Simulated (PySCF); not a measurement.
## Name the molecule from its bond curve

A diatomic of charge 0 contains Cm. Its nonet curve at PBE0 in a double-zeta basis (spin-free X2C with a Gaussian nucleus, PySCF), in eV from the separated fragments:

(R (Å), E (eV)): (1.581, -5.218), (1.655, -6.224), (1.729, -6.792), (1.784, -6.996), (1.839, -7.054), (1.894, -6.994), (1.968, -6.777), (2.060, -6.346), (2.170, -5.691), (2.317, -4.718)

The fit gives ωe = 837 cm⁻¹ and the rotational constant Bₑ = 0.3327 cm⁻¹.

Question: Which atom is the partner?

Answer: The minimum lies at 1.836 Å, so the reduced mass is 16.8576 u Å² cm⁻¹/(Bₑ·Re²) = 15.03 u. With Cm at 247.07 u the partner weighs about 16.0 u: O. The molecule is CmO.

These are scalar-relativistic numbers at best; spin–orbit coupling would shift them, the dissociation energy most. With d or f electrons several states lie close, and the lowest PBE0 determinant need not be the measured ground state.
